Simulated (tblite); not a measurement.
Species: C₆H₅F₃O.
Bonds: C1–C2, C2–C3, C3–C4 (triple), C4–C5, C5–O6 (double), C5–C7, C7–F8, C7–F9, C7–F10. Hydrogens: H11, H12, H13 on C1; H14, H15 on C2.

Computed with GFN2-xTB (tblite), gas phase: Langevin dynamics at 400 K from the optimised GFN2-xTB geometry, time step 0.5 fs, friction 0.01 fs⁻¹, 2000 steps. Over the second half of the run the saved frames average 454 K.

The optimised geometry, where the run starts:
```
atom  x, y, z in Å
C1     -2.282    0.965    0.380
C2     -2.002   -0.491    0.004
C3     -0.594   -0.741   -0.129
C4      0.597   -0.915   -0.231
C5      1.996   -1.091   -0.345
O6      2.600   -2.089   -0.625
C7      2.742    0.253   -0.050
F8      2.463    0.699    1.186
F9      4.064    0.138   -0.146
F10     2.355    1.216   -0.903
H11    -1.893    1.637   -0.381
H12    -1.811    1.210    1.328
H13    -3.353    1.124    0.471
H14    -2.399   -1.166    0.768
H15    -2.486   -0.742   -0.945
```

t = 350 fs, T = 407 K, E(pot) 0.807 eV above the start
```
atom  x, y, z in Å  |  force x, y, z in eV/Å
C1     -2.854    0.342   -0.856   -0.212   1.345   1.086
C2     -2.191   -0.998   -0.611    2.011  -0.111  -0.504
C3     -0.724   -0.936   -0.413   -1.476  -0.404  -0.460
C4      0.452   -1.190   -0.372    2.468  -0.031   0.374
C5      1.939   -1.265   -0.173   -2.655  -0.143   0.278
O6      2.557   -2.287   -0.071    0.157   1.010  -0.142
C7      2.404    0.229   -0.006   -0.288   0.051   0.573
F8      2.094    0.700    1.294    0.090  -0.527  -2.098
F9      3.694    0.448   -0.164    0.158  -0.004   0.009
F10     1.758    0.958   -0.966    0.415  -0.127   1.160
H11    -2.098    1.185   -1.183   -1.656  -1.678   0.726
H12    -3.442    0.616    0.110    1.230   0.098  -1.636
H13    -3.611    0.151   -1.610    0.056   0.579  -0.197
H14    -2.567   -1.504    0.247   -0.470  -0.268   0.810
H15    -2.356   -1.687   -1.454    0.172   0.211   0.021
```

t = 400 fs, T = 432 K, E(pot) 0.753 eV above the start
```
atom  x, y, z in Å  |  force x, y, z in eV/Å
C1     -2.574    0.312   -0.689   -1.555  -2.831  -0.714
C2     -2.152   -1.114   -0.229   -0.146  -0.701   0.195
C3     -0.705   -1.085   -0.352    1.089  -1.191   1.002
C4      0.491   -1.345   -0.274   -1.032   0.645  -0.471
C5      1.911   -1.285   -0.232    1.206  -1.808   0.625
O6      2.688   -2.228   -0.050   -1.562   2.158  -0.657
C7      2.384    0.206   -0.086   -0.367   0.662  -0.395
F8      1.909    0.557    1.142    0.867   0.152  -0.474
F9      3.727    0.378   -0.188   -1.564   0.040   0.297
F10     1.754    1.111   -0.946    0.989  -1.237   0.788
H11    -1.991    0.440   -1.541    1.082   1.025  -1.274
H12    -2.419    0.950    0.092    0.669   1.794   1.608
H13    -3.603    0.422   -1.029   -0.205  -0.400   0.282
H14    -2.470   -1.385    0.836    0.500   0.523  -1.231
H15    -2.491   -1.992   -0.866    0.030   1.171   0.418
```

t = 725 fs, T = 497 K, E(pot) 0.803 eV above the start
```
atom  x, y, z in Å  |  force x, y, z in eV/Å
C1     -2.911    0.602    0.679    0.551   0.351  -1.071
C2     -2.128   -0.739    0.509   -4.042  -1.922   1.240
C3     -0.828   -0.800    0.099    2.315   0.886  -0.952
C4      0.301   -0.700   -0.325    1.019   0.662  -0.137
C5      1.625   -0.485   -0.812    0.498   0.874   0.233
O6      2.308   -1.183   -1.491    0.065  -1.507  -0.803
C7      2.416    0.892   -0.448   -1.366  -1.902   1.380
F8      2.323    1.033    0.900    0.628   0.121   0.152
F9      3.685    0.816   -0.827   -0.412   0.217   0.179
F10     1.813    1.932   -0.933   -0.319   1.460  -0.975
H11    -3.659    0.577   -0.154    0.490   0.492   0.901
H12    -2.246    1.503    0.524   -0.713  -1.052   0.310
H13    -3.430    0.671    1.642    0.334  -0.048  -0.409
H14    -2.190   -1.385    1.453    0.024   0.899  -0.697
H15    -2.783   -1.349   -0.213    0.927   0.469   0.648
```

t = 875 fs, T = 433 K, E(pot) 0.467 eV above the start
```
atom  x, y, z in Å  |  force x, y, z in eV/Å
C1     -2.095    0.485    1.632    0.433  -0.806   1.822
C2     -1.565   -0.879    1.257   -1.079  -0.539  -0.781
C3     -0.604   -0.814    0.240    0.519   0.316  -0.168
C4      0.276   -0.599   -0.544    1.620  -0.766  -1.114
C5      1.588   -0.643   -1.114   -0.045  -0.212  -0.538
O6      2.159   -1.384   -1.878   -0.878   0.160   0.556
C7      2.312    0.588   -0.562    1.850  -0.343   0.781
F8      2.629    0.494    0.769   -0.067  -0.328  -0.522
F9      3.483    0.813   -1.203   -0.546   0.050   0.270
F10     1.566    1.645   -0.639   -0.744   1.479  -0.397
H11    -1.248    1.146    1.755   -0.148   0.394   0.075
H12    -2.641    0.360    2.583    0.242   0.384  -0.310
H13    -2.770    0.796    0.897   -0.760   0.778  -1.005
H14    -1.089   -1.432    2.035    0.174  -0.265   0.977
H15    -2.348   -1.490    0.817   -0.571  -0.303   0.355
```

t = 1000 fs
```
atom  x, y, z in Å
C1     -1.930    0.242    1.832
C2     -1.469   -1.054    1.178
C3     -0.293   -0.822    0.302
C4      0.682   -0.951   -0.398
C5      1.752   -0.650   -1.167
O6      2.169   -1.375   -2.038
C7      2.526    0.654   -0.804
F8      3.253    0.514    0.300
F9      3.467    0.960   -1.796
F10     1.658    1.726   -0.620
H11    -1.529    0.325    2.815
H12    -3.010    0.380    1.786
H13    -1.500    1.046    1.249
H14    -1.284   -1.871    1.888
H15    -2.266   -1.405    0.567
```

**Question.** Estimate the potential energy and the forces of this last frame.

**Answer.** 0.574 eV above the start.

| atom | Fx (eV/Å) | Fy (eV/Å) | Fz (eV/Å) |
| --- | --- | --- | --- |
| C1 | 0.195 | 0.334 | -0.697 |
| C2 | 1.028 | 0.135 | -0.592 |
| C3 | -1.647 | -1.001 | 1.651 |
| C4 | -1.756 | 0.572 | 1.513 |
| C5 | 2.148 | -0.414 | -1.775 |
| O6 | 0.381 | 0.238 | -0.309 |
| C7 | 0.558 | 1.135 | -0.965 |
| F8 | -0.336 | 0.093 | 0.132 |
| F9 | -1.649 | -0.075 | 1.218 |
| F10 | 1.271 | -1.152 | -0.338 |
| H11 | -0.069 | 0.096 | 0.770 |
| H12 | 0.173 | -0.258 | 0.336 |
| H13 | 0.009 | 0.411 | -0.052 |
| H14 | 0.335 | 0.298 | -0.038 |
| H15 | -0.640 | -0.412 | -0.852 |

The bond farthest from its length at the start is C7–F9 (1.401 against 1.330 Å), and half the difference of its two atoms' forces along it is -1.65 eV/Å (positive lengthens). The largest atomic force is 2.82 eV/Å.

The cost below is that of the whole dynamics run. On an AMD EPYC 7B13 with one thread, on a shared host, this took 14 s and 0.18 GiB of memory at its peak.
